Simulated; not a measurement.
Reaction (SMILES): [CH3][Ge]([CH3])([F])[F] [difluoro(dimethyl)germane] -> [CH2][Ge]([CH3])([F])[F] + H atom (the C-H bond at the site shown breaks; other sites are not compared here)
Geometries: B3LYP-D3(BJ)/def2-TZVP minima from the program, one conformer each, not searched for the lowest.
Geometry of the first species:
SMILES: [CH3][Ge]([CH3])([F])[F]
```xyz
11

C      1.7168    -0.8963    -0.2090
Ge     0.0006    -0.0193    -0.0034
C     -1.6619    -1.0085    -0.1233
F      0.0121     0.8091     1.5363
F     -0.0722     1.2792    -1.1719
H      1.7847    -1.3578    -1.1936
H      2.5071    -0.1546    -0.1049
H      1.8392    -1.6616     0.5566
H     -2.4934    -0.3207     0.0220
H     -1.7489    -1.4751    -1.1039
H     -1.6945    -1.7789     0.6463
```
Charge 0, spin multiplicity 1.

Wanted: bond dissociation energy (electronic energy difference), in kJ/mol. Correlated levels leave the core frozen unless marked. UHF or UKS for open shells. Spin-orbit coupling is left out. Frozen are the shells of the preceding noble gas and the d and f shells that filled before the atom's block. No relativistic terms. CBS marks a two-point X^-3 extrapolation of the correlation energy; Hartree-Fock from the larger set.

```json
[
 {"level": "SVWN5/def2-TZVPD", "program": "unnamed code", "bond dissociation energy (kJ/mol)": "506.6"}
]
```

### Question
Predict the CCSD(T)/CBS(cc-pVTZ,cc-pVQZ) result.

### Answer
464.2 kJ/mol, so SVWN5/def2-TZVPD differs from it by 42.4 kJ/mol.
